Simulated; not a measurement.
Dispersion coefficients C6 (hartree bohr^6) between ground-configuration atoms and ions, from the Casimir-Polder integral (3/pi) of alpha_A(iw) alpha_B(iw). Calculated with a radial shooting solver on a logarithmic mesh with Libxc functionals: non-relativistic Kohn-Sham, LDA (Slater exchange, Perdew-Wang correlation), spin-polarised, spherical densities, point nucleus; open shells are filled with parallel spins first (spin-orbit coupling, left out, can overturn this in heavy ions). Response by self-consistent Sternheimer equations with the Hartree and adiabatic LDA kernel. For heavy and open-shell atoms this level of theory can miss by tens of per cent.

C6,No,No+,No2+,No3+,No4+,No5+,No6+
No,3510,,,,,,
No+,1780,916.0,,,,,
No2+,279.3,163.9,59.81,,,,
No3+,226.6,134.2,50.92,43.51,,,
No4+,190.4,113.6,44.29,37.95,33.17,,
No5+,163.9,98.34,39.12,33.59,29.41,26.12,
No6+,143.5,86.51,34.97,30.08,26.38,23.45,21.07

Static polarisabilities (bohr^3): No ([Rn] 5f14 7s2) 207.8, No+ ([Rn] 5f14 7s1) 98.25, No2+ ([Rn] 5f14) 7.883, No3+ ([Rn] 5f13) 6.231, No4+ ([Rn] 5f12) 5.145, No5+ ([Rn] 5f11) 4.371, No6+ ([Rn] 5f10) 3.789. The combination rule 2 Ca Cb / ((alpha_b/alpha_a) Ca + (alpha_a/alpha_b) Cb) gives 30.00 for No6+-No3+, against 30.08 from the integral.

Timing: 7 timed runs behind this took 3.7 to 4.2 s of wall time each (median 3.8 s), on one thread (processor not recorded).
